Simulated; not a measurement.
Isoelectronic series with 53 electrons, each ion in its NIST ground configuration. All-electron calculation, non-relativistic Kohn-Sham, r2SCAN, spin-polarised, spherical densities, point nucleus; open shells are filled with parallel spins first (spin-orbit coupling, left out, can overturn this in heavy ions); meta-GGA in the generalised Kohn-Sham scheme. Program: a radial shooting solver on a logarithmic mesh with Libxc functionals. Total energies (hartree) and orbital eigenvalues (hartree) (* marks an orbital that is empty in some or all of the ions):

\begin{tabular}{lrrrrrr}
ion & configuration & E (hartree) & 5p down* & 5p up* & 5s down* & 5s up* \\ \hline
Xe+ & [Kr] 4d10 5s2 5p5 & -7234.34239 & -0.61949 & -0.65239 & -1.00933 & -1.04391 \\
Pr6+ & [Kr] 4d10 4f1 5s2 5p4 & -8915.7159 & -3.16986 & -3.29413 & -3.80070 & -3.93077 \\
Gd11+ & [Kr] 4d10 4f5 5s2 & -10789.6741 & -6.47611 & -6.57901 & -7.30658 & -7.41255 \\
Tm16+ & [Kr] 4d10 4f7 & -12857.6605 & -10.76524 & -11.01225 & -11.81342 & -12.07171 \\
W21+ & [Kr] 4d10 4f7 & -15116.4125 & -16.48735 & -16.75142 & -17.78931 & -18.06060 \\
Au26+ & [Kr] 4d10 4f7 & -17565.0110 & -23.25582 & -23.54039 & -24.81088 & -25.09916 \\
Po31+ & [Kr] 4d10 4f7 & -20203.2246 & -31.05556 & -31.36215 & -32.86328 & -33.17047 \\
Ac36+ & [Kr] 4d10 4f7 & -23030.9100 & -39.87769 & -40.20702 & -41.93784 & -42.26495 \\
Pu41+ & [Kr] 4d10 4f7 & -26047.9717 & -49.71653 & -50.06897 & -52.02904 & -52.37661 \\
Es46+ & [Kr] 4d10 4f7 & -29254.3427 & -60.56822 & -60.94395 & -63.13309 & -63.50144 \\
\end{tabular}

Cost: 10 timed runs behind this took 0.14 to 0.17 s of wall time each (median 0.15 s), on one thread (processor not recorded).
